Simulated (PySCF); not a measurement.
# Diatomics of H with the alkaline earths

PBE0 with triple-zeta basis sets in PySCF, for the lowest determinant that a PBE0 search found; no spin–orbit coupling. De refers to high-spin ground-configuration atoms. A positive dipole means M(−)H(+).

| M | basis | state (unpaired electrons) | Re (Å) | ωe (cm⁻¹) | De (eV) | μ (D) |
| --- | --- | --- | --- | --- | --- | --- |
| Be | def2-TZVPP | doublet (σ ↑) | 1.356 | 2023 | 2.38 | -0.24 |
| Mg | x2c-TZVPPall | doublet (σ ↑) | 1.743 | 1463 | 1.40 | -1.29 |
| Ca | def2-TZVPP | doublet (σ ↑) | 1.992 | 1307 | 1.91 | -2.38 |
| Sr | def2-TZVPP | doublet (σ ↑) | 2.133 | 1207 | 1.80 | -2.99 |
| Ba | x2c-TZVPPall | doublet (σ ↑) | 2.215 | 1185 | 2.20 | -3.42 |
| Ra | cc-pVTZ-X2C/cc-pVTZ-DK | doublet (σ ↑) | 2.329 | 1111 | 1.72 | -3.97 |

The shortest bond is that of BeH (1.356 Å), the longest that of RaH (2.329 Å).

The rows differ in basis set, which adds steps of its own.

Down a group the atoms grow and get heavier, so bonds lengthen and wavenumbers fall; this series shows no clear exception.

Spin–orbit coupling is left out. States were picked by a PBE0 search and need not be the measured ground states.
